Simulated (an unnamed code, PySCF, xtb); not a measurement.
Noncovalent pair: AsH3 (SMILES [AsH3]) (first 4 atoms) with H4OSi (SMILES O[SiH3]); geometry from B3LYP-D3(BJ)/def2-TZVP.
(charge 0, multiplicity 1):
```xyz
10

As    -0.37087    -0.12669    -0.24454
H     -1.82746    -0.18720    -0.67451
H      0.14982    -0.50947    -1.62038
H     -0.25697     1.36492    -0.51510
O      0.74549    -1.33136     2.91455
Si     0.62260    -0.07275     3.97119
H      0.48654    -1.16334     1.99905
H      1.50757     1.05873     3.59256
H      1.02767    -0.59621     5.29146
H     -0.76562     0.45121     4.04750
```

Monomers are frozen at their geometry in the pair; levels with a basis set take the counterpoise correction. Rows marked so take none.

Correlated levels freeze the cores. Filled d and f shells under p-block atoms count as core. Rows in 6-31G* carry no dispersion term and start afresh at each structure (6-31G* with six Cartesian d functions); the Pople sets are all-electron and without relativity.

Programs: unnamed code; PySCF for 6-31G* rows, the dispersion terms; xtb for the GFN methods. Values without a source in brackets are computed.

```json
[
 {"level": "GFN1-xTB", "interaction energy (kcal/mol)": "-3.28"},
 {"level": "r2SCAN/def2-TZVPPD", "interaction energy (kcal/mol)": "-2.76"},
 {"level": "B3LYP/6-31G* (no counterpoise)", "interaction energy (kcal/mol)": "-2.27"},
 {"level": "BHLYP-D3(BJ)/def2-TZVPPD", "interaction energy (kcal/mol)": "-3.44"},
 {"level": "wB97M-V/def2-TZVPPD", "interaction energy (kcal/mol)": "-2.94"},
 {"level": "MP2/def2-QZVPPD", "interaction energy (kcal/mol)": "-3.00"},
 {"level": "SCS-MP2/def2-SVPD", "interaction energy (kcal/mol)": "-1.91"},
 {"level": "SCS-MP2/def2-QZVPPD", "interaction energy (kcal/mol)": "___"},
 {"level": "CCSD/def2-SVPD", "interaction energy (kcal/mol)": "___"}
]
```

Problem. Some entries are withheld; supply them.

Solution. 
- SCS-MP2/def2-QZVPPD, interaction energy (kcal/mol): -2.39
- CCSD/def2-SVPD, interaction energy (kcal/mol): -1.99
